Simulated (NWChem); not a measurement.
System: CH7AlO3; SMILES of its parts CO.[OH][AlH][OH]

Input file for NWChem:

```
start job
memory heap 200 mb stack 900 mb global 1100 mb
geometry units angstroms noautosym nocenter noautoz
  Al     0.128270    -0.716830    -0.381973
  H      0.454423    -1.323726    -1.815398
  O      1.439361    -0.383431     0.691828
  H      2.337756    -0.670522     0.527763
  O     -1.413919    -1.056613     0.366256
  H     -1.784900    -1.908259     0.592844
  C     -0.009913     2.250878     0.018735
  O     -0.640648     1.092817    -0.519992
  H     -0.738329     3.071713     0.080694
  H      0.789666     2.537492    -0.675242
  H      0.432883     2.037558     1.001877
  H     -1.441347     0.831965    -0.018195
end
basis spherical
  * library cc-pvtz
end
dft
  xc hfexch
  iterations 150
  semidirect filesize 400000000
end
property
  efieldgrad
end
task dft property
```

The geometry was optimised at PBE0/def2-SVP. No frequency run checked for a minimum.

Vzz is the largest principal value of the second derivative of the potential at the nucleus (NWChem prints the opposite sign); η is the asymmetry. Non-relativistic.

Atoms are numbered as in the input.

Question: What results follow from this input? (Hartree-Fock/cc-pVTZ.) Quantities: Vzz Al1 (a.u.); η Al1; Vzz O3 (a.u.); η O3; Vzz O5 (a.u.); η O5; Vzz O8 (a.u.); η O8.

Answer: The vzz Al1 (a.u.) is 0.788. The η Al1 is 0.12. The vzz O3 (a.u.) is 1.475, the η O3 is 0.18 and the vzz O5 (a.u.) is 1.443. The η O5 comes out as 0.35 and the vzz O8 (a.u.) is -1.651. The η O8 is 0.83.
